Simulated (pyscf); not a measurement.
Structures and frequencies: ωB97X-D3(BJ)/def2-SVP in PySCF. Singlets are restricted, triplets unrestricted.

Singlet (Å):
```xyz
7

Si     0.2354     0.4829    -0.0836
Se     2.0563     0.8367     1.2463
Sn     1.8609    -1.0624     2.8913
Cl    -0.1362    -2.0537     2.0268
H      0.3227    -0.8235    -0.7830
H      0.3049     1.5833    -1.0863
H     -1.0271     0.6017     0.6881
```

Triplet (Å):
```xyz
7

Si    -0.3460    -0.3978    -0.9990
Se     1.0095     0.2790     0.7256
Sn     1.5377     2.7548    -0.3282
Cl    -0.8187     2.4618     0.5474
H      0.2644    -1.6566    -1.5144
H     -1.7003    -0.6807    -0.4621
H     -0.3670     0.6360    -2.0623
```

### Question
For these two minima of `[SiH3][Se][Sn][Cl]`, which spin state lies lower at ωB97X-D3(BJ)/def2-TZVP, and by how much (electronic energies)?

### Answer
The singlet, by 56.2 kcal/mol. Zero-point energy shifts E(triplet) − E(singlet) by -0.4 kcal/mol. The 7 functionals that were run give +51.0 (PBE) to +56.2 kcal/mol (ωB97X-D3(BJ)/def2-TZVP). Other isomers of H₃Si–Se–Sn:–Cl [singlet] were not searched in full and may lie lower. 

E(triplet) − E(singlet) by level (kcal/mol):

```tsv
level	gap
ωB97X-D3(BJ)/def2-TZVP	+56.2
PBE/def2-TZVP	+51.0
r²SCAN/def2-TZVP	+51.2
B3LYP-D3(BJ)/def2-TZVP	+52.0
PBE0-D3(BJ)/def2-TZVP	+51.9
M06-2X/def2-TZVP	+51.2
ωB97M-D3(BJ)/def2-TZVP	+53.5
HF/def2-TZVP	+44.5
```

The triplet minimum is unusual: it is folded at Sn, with a sharp Se–Sn–Cl angle that brings Se and Cl close together. No triplet with a wider angle was compared, and one may lie lower, so the gap holds for these two structures only. The triplet's electronic state is the one reached from the SCF start used. Elements up to Kr have no core potential and no relativistic terms here. Elements past Kr carry the def2 core potentials, without spin-orbit coupling.
